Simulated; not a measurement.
V, 23 electrons, occupied as [Ar] 3d3 4s2 (the NIST ground configuration). Method: Dirac Kohn-Sham, PBE, spin-unpolarised, spherical densities, point nucleus; open shells fill j = l - 1/2 first; computed with a radial shooting solver on a logarithmic mesh with Libxc functionals.

Normalised radial functions P(r) = r R(r) (large component), r in bohr:

```
   r/bohr * 2p3/2, o 3p3/2 (the largest magnitude, 1.85, reaches the edge; | marks zero, & curves that meet)
 0.005635                             &
 0.008475                             &
  0.01274                             o*
  0.01901                             |o*
  0.02859                             |o *
  0.04299                             | o   *
  0.06466                             |   o      *
  0.09723                             |     o           *
   0.1462                             |       o               *
   0.2199                             |      o                   *
   0.3307                             |o                    *
   0.4972                     o       |           *
   0.7478              o              |  *
    1.124               o             *
    1.678                      o      *
    2.523                           o *
    3.794                             &
    5.705                             &
    8.579                             &
```

2p3/2: eigenvalue -500.59 eV, 0 radial nodes, <r> = 0.275 bohr, 90 % of the charge inside 0.452 bohr. 3p3/2: eigenvalue -43.726 eV, 1 radial node at r = 0.349 bohr, <r> = 1.02 bohr, 90 % of the charge inside 1.57 bohr.

The calculation behind this needed 0.13 s of wall time on one thread (processor not recorded).
